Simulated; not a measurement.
Values are calculated unless marked as measured or tabulated.
Kinetic energies: the exact non-interacting value of the Kohn-Sham orbitals and orbital-free approximations, in hartree. Species: Ag [Kr] 4d10 5s1; Sr [Kr] 5s2; Lr3+ [Rn] 5f14. Code: a radial shooting solver on a logarithmic mesh with Libxc functionals. Model: non-relativistic Kohn-Sham, PBE, spin-polarised, spherical densities, point nucleus. Every spin shell is full or empty, so the densities are truly spherical. Functionals are evaluated on that one density, not self-consistently.

| functional | Ag | Sr | Lr3+ |
|---|---|---|---|
| exact | 5197.38 | 3131.29 | 33555.6 |
| Thomas-Fermi | 4917.5 | 2950.9 | 32132 |
| von Weizsacker | 2204.0 | 1425.5 | 10907 |
| TF + vW/9 | 5162.4 | 3109.3 | 33344 |
| LC94 | 5201.3 | 3133.1 | 33570 |
| APBEK | 5204.3 | 3135.4 | 33575 |
| Perdew 92 | 5162.8 | 3109.6 | 33346 |
| Thakkar | 5169.2 | 3116.2 | 33275 |
| Pearson | 5149.0 | 3099.3 | 33302 |
| LKT | 6218.7 | 3799.4 | 38415 |
| PG1 | 6000.6 | 3658.6 | 37335 |
| DePristo-Kress | 5193.3 | 3129.3 | 33491 |
| Ernzerhof | 5177.3 | 3119.6 | 33406 |

Timing: 3 timed runs behind this took 0.17 to 0.32 s of wall time each, on one thread (processor not recorded).
